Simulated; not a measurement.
Consider the formal exchange of groups at the Sn–H bond: `[CH3][SnH2][SiH3]` + `C=CCl` → `[CH3][SnH]([SiH3])[Cl]` + `C=C`.

Gas-phase electronic energies from the program, PBE0-D4/def2-TZVP geometries. CCSD(T)/CBS adds triple-zeta CCSD(T) − MP2 to the extrapolated MP2 energy (def2 sets, frozen cores). This one scheme is used for every species. DFT in def2-TZVPP. Elements past krypton have def2 core potentials. For Sn outer-core shells are correlated without core-valence functions, which leaves a few kJ/mol of doubt a bond.

CCSD(T)/CBS gives -1.67 eV.

Another level gave -1.61 eV. Which?
A. CCSD/def2-TZVPP
B. PBE0-D4/def2-TZVPP
C. HF/def2-TZVPP
D. BHLYP/def2-TZVPP

A. CCSD/def2-TZVPP -1.61, HF/def2-TZVPP -1.80, BHLYP -1.68, PBE0-D4 -1.56 eV.

Largest T1 diagnostic among the species: 0.012.

From BLYP to BHLYP (50 % exact exchange), in def2-TZVPP and without D4, ΔE moves by −0.12 eV. Leaving LDA and LC-ωPBE aside and taking each functional with its dispersion term where it has one, the values, not all of them listed here, spread over 0.23 eV, from BHLYP-D4 to revPBE-D4. LDA lies +0.13 eV from PBE without D4.

CCSD(T)/CBS has its own doubt, a few kJ/mol and more with outer-core shells, so smaller differences from it don't rank the levels.

Wall times of runs on species here (6 to 11 atoms): LC-wPBE/def2-TZVPP single point (3 runs), 0.55 to 2.5 s each; PBE0-D4/def2-TZVP vibrational analysis (4 runs), 12 s to 3 min each. They ran on 2 to 4 threads of AMD EPYC 7R13 or Intel Xeon Platinum 8488C (where recorded). Some hosts were shared, so the times are rough. The program was a development build.
